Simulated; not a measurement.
Basis sets compared for AuMe3(PF3) (C3H9AuF3P). The state is a singlet with charge 0. Geometry PBE-D4/def2-SVP. The program on 4 threads of Arm Neoverse N1 on a shared host; times are rough, and most runs start from earlier orbitals.

```xyz
17

Au    0.074    0.075   -0.027
C     0.138   -0.889    1.906
H     0.617   -1.885    1.802
H    -0.861   -1.026    2.367
H     0.752   -0.273    2.591
C     1.864    1.012    0.438
H     2.315    1.463   -0.463
H     2.544    0.266    0.891
H     1.630    1.798    1.184
C     0.117    1.074   -1.920
H     0.991    0.707   -2.496
H     0.241    2.162   -1.748
H    -0.798    0.911   -2.523
P    -1.922   -1.051   -0.429
F    -2.773   -0.841   -1.771
F    -3.100   -0.855    0.637
F    -1.831   -2.648   -0.441
```

In the def2 sets Au takes a core potential; there is no spin–orbit coupling.

Binding counts from free atoms (Au doublet, C triplet, H doublet, P quartet, F doublet) in the same basis, without a counterpoise term.

```csv
level,functions,energy (Eh),HOMO (eV),LUMO (eV),binding per atom (eV),wall time
PBE-D4/def2-SVP,179,-895.4152,-5.69,-2.04,3.72,4.4 s
PBE-D4/def2-TZVP,317,-896.0850,-5.82,-2.28,3.75,8.5 s
r2SCAN-D4/def2-TZVP,317,-896.4826,-5.99,-2.10,3.69,18 s
PBE0-D4/def2-SVP,179,-895.4047,-6.76,-1.31,3.61,7.5 s
PBE0-D4/def2-TZVP (with forces),317,-896.0694,-6.84,-1.48,3.65,24 s
```

(1) Estimate the rows for PBE-D4/def2-TZVPD, r2SCAN-D4/def2-TZVPD, PBE0-D4/def2-TZVPD.

Answers

(1) 
| level | functions | energy (Eh) | HOMO (eV) | LUMO (eV) | binding per atom (eV) | wall time |
| --- | --- | --- | --- | --- | --- | --- |
| PBE-D4/def2-TZVPD | 398 | -896.0887 | -5.85 | -2.36 | 3.75 | 14 s |
| r2SCAN-D4/def2-TZVPD | 398 | -896.4857 | -6.00 | -2.17 | 3.69 | 28 s |
| PBE0-D4/def2-TZVPD | 398 | -896.0726 | -6.86 | -1.54 | 3.65 | 25 s |
